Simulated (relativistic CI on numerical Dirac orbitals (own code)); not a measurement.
Method of calculation: Dirac-Coulomb-Breit CI, KLI orbitals optimised for each configuration, model QED (radiative potential, 1s self-energy scaled to tabulated hydrogen-like ionisation energies), unscaled Slater integrals (own radial code, finite nucleus).

Configurations in the expansion (outside the closed core [Kr] 4d10 4f14): 5s2 5p6 5d5, 5s2 5p6 5d4 5f, 5s2 5p5 5d6, 5s2 5p6 5d4 6s, 5s2 5p6 5d4 5g, 5s 5p6 5d6, 5s2 5p5 5d5 5f, 5s2 5p6 5d4 6p, 5s2 5p6 5d3 5f 6s, 5s2 5p5 5d5 5g, 5s2 5p6 5d3 6s 6p, 5s 5p6 5d5 5f, 5s2 5p6 5d4 6d, 5s2 5p6 5d4 7s, 5s2 5p6 5d3 6s2, 5s2 5p6 5d2 5f 6s2, 5s2 5p6 5d2 5g 6s2, 5s2 5p5 5d3 5f 6s2, 5p6 5d7, 5p5 5d8, 5p5 5d7 5f. Double excitations out of closed p, d and f shells are left out; levels of such configurations are missing from the list, as are those of other unlisted configurations, and high levels can miss mixing partners. These lack a partner that the ground configuration has and come out too high: 5s2 5p5 5d5 5g.

At this charge energies of transitions that change n are usually good to better than 1 %, and those within a shell (Δn = 0) to a few per cent. Terms inside the open d or f shell come out 10 to 20 % too wide with unscaled integrals.

Outline of the computed level scheme of Bk XXV. Lowest level of each configuration: 5s2 5p6 5d5 4P_5/2 at 0.000 eV; 5s2 5p5 5d6 6F°_11/2 at 127.629 eV.

Some strong electric-dipole decays among the lowest 45 levels: 5s2 5p5 5d6 2P°_3/2 → 5s2 5p6 5d5 4P_5/2 (5.1e+10 s⁻¹); 5s2 5p5 5d6 2D°_5/2 → 5s2 5p6 5d5 4P_5/2 (4.8e+10 s⁻¹); 5s2 5p5 5d6 4D°_7/2 → 5s2 5p6 5d5 4P_5/2 (1.9e+10 s⁻¹); 5s2 5p5 5d6 4D°_7/2 → 5s2 5p6 5d5 4P_5/2 (1.0e+10 s⁻¹).

LS names give the leading component of a level, which can be under half, so a name can repeat, a term be missing and a line seem to break the LS rules.

Time and hardware: the calculation behind this took 31 s of wall time on one thread of Arm Neoverse N1. The host was shared with other jobs, which can slow a run.
